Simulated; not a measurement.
Relaxation of a periodic cell of 20 atoms, B9N9O2 (surface hBN monolayer, adsorbate O2), to a largest force component of 0.03 eV/Å in at most 60 steps.

Method: DFT r2SCAN-D3(BJ), scalar-relativistic, plane waves, PAW. Settings: cutoff 500 eV, k mesh 2x2x1, gaussian smearing 0.05 eV, spin collinear.

```xyz
20
Lattice="7.5300 0.0000 0.0000 -3.7650 6.5212 0.0000 0.0000 0.0000 12.0000" Properties=species:S:1:pos:R:3
B 0.000 0.000 1.000
N 1.255 0.725 1.000
B -1.255 2.174 1.000
N 0.000 2.898 1.000
B -2.510 4.347 1.000
N -1.255 5.072 1.000
B 2.510 0.000 1.000
N 3.765 0.725 1.000
B 1.255 2.174 1.000
N 2.510 2.898 1.000
B 0.000 4.347 1.000
N 1.255 5.072 1.000
B 5.020 0.000 1.000
N 6.275 0.725 1.000
B 3.765 2.174 1.000
N 5.020 2.898 1.000
B 2.510 4.347 1.000
N 3.765 5.072 1.000
O 2.510 3.623 2.340
O 0.000 4.830 2.460
```

Task: Where does it end, and by what steps?

Result: The forces met the threshold. Limits of this set-up: slab without dipole correction, a typed lattice constant that wasn't relaxed here. After 8 steps the energy has fallen by 2.205 eV; B11 moved furthest, 0.35 Å.

| step | energy less start (eV) | largest force component (eV/Å) | accepted |
| --- | --- | --- | --- |
| 0 | 0.0000 | 3.890 | yes |
| 1 | -1.7473 | 1.873 | yes |
| 2 | -2.0781 | 0.998 | yes |
| 3 | -2.1595 | 1.274 | yes |
| 4 | -2.2010 | 0.211 | yes |
| 5 | -2.1651 | 0.867 | no |
| 6 | -2.2049 | 0.037 | yes |
| 7 | -2.2053 | 0.032 | yes |
| 8 | -2.2054 | 0.021 | yes |

```xyz
20
Lattice="7.5300 0.0000 0.0000 -3.7650 6.5212 0.0000 0.0000 0.0000 12.0000" Properties=species:S:1:pos:R:3
B 0.004 0.004 0.848
N 1.254 0.732 0.798
B -1.243 2.193 0.936
N 0.001 2.892 0.997
B -2.514 4.378 0.965
N -1.271 5.099 0.915
B 2.506 0.008 0.868
N 3.773 0.738 0.871
B 1.195 2.151 0.952
N 2.507 2.853 1.120
B -0.020 4.364 1.350
N 1.270 5.109 0.997
B 5.031 0.037 0.893
N 6.277 0.743 0.855
B 3.818 2.156 0.983
N 5.024 2.913 0.990
B 2.542 4.415 1.298
N 3.783 5.103 0.944
O 2.511 3.540 2.452
O -0.054 4.673 2.764
```

Whether the end is a true minimum wasn't checked by a vibrational analysis.

Time of the run: 5.3 min on 4 threads of Intel(R) Xeon(R) Platinum 8488C (Sapphire Rapids), with other jobs on the host, peak memory 2.5 GiB.
